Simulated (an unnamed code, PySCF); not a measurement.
Gas-phase reaction (SMILES): CO[Si](O)(O)OC + O (H2O) → CO[Si](O)(O)O + CO (CH4O) [methanol]; water cleaves one Si-O bond, a model of a ligand-exchange step.

Each molecule is optimised on its own at B3LYP-D3(BJ)/def2-TZVP (unnamed code), one conformer each, not searched for the lowest. Valence correlation only, unless marked. No spin-orbit coupling. No relativistic terms. CBS marks a two-point X^-3 extrapolation of the correlation energy; Hartree-Fock from the larger set. Thermal terms are rigid-rotor harmonic-oscillator values from B3LYP-D3(BJ) frequencies (unnamed code or PySCF) at 298.15 K and 1 atm. 1 Eh = 627.5095 kcal/mol.

```csv
species,"E, CCSD(T)/CBS(cc-pV(T+d)Z,cc-pV(Q+d)Z) (unnamed code) (Eh)","E, PBE/def2-TZVPD (unnamed code) (Eh)",H - E (Eh)
CO[Si](O)(O)OC,-670.87038,-671.20006,0.12581
O (H2O),-76.37426,-76.38111,0.02495
CO[Si](O)(O)O,-631.63412,-631.94995,0.09575
CO (CH4O),-115.60979,-115.63215,0.05533
```

Q: Work out ΔE and ΔH at 298.15 K at the first level, then ΔH at the second.

A: 
1. ΔE = [(-631.63412) + (-115.60979)] - [(-670.87038) + (-76.37426)] = 0.00073 Eh = 0.5 kcal/mol at CCSD(T)/CBS(cc-pV(T+d)Z,cc-pV(Q+d)Z).
2. The terms H - E add up to 0.00032 Eh, so ΔH = (0.00073 + (0.00032))×627.5095 = 0.7 kcal/mol.
3. At PBE/def2-TZVPD the same steps give ΔE = -0.6 and ΔH = -0.4 kcal/mol, a shift of -1.1 from the first level.
4. These values are not checked against measurement here, since the tables used lack a sound gas-phase enthalpy of formation for at least one species.
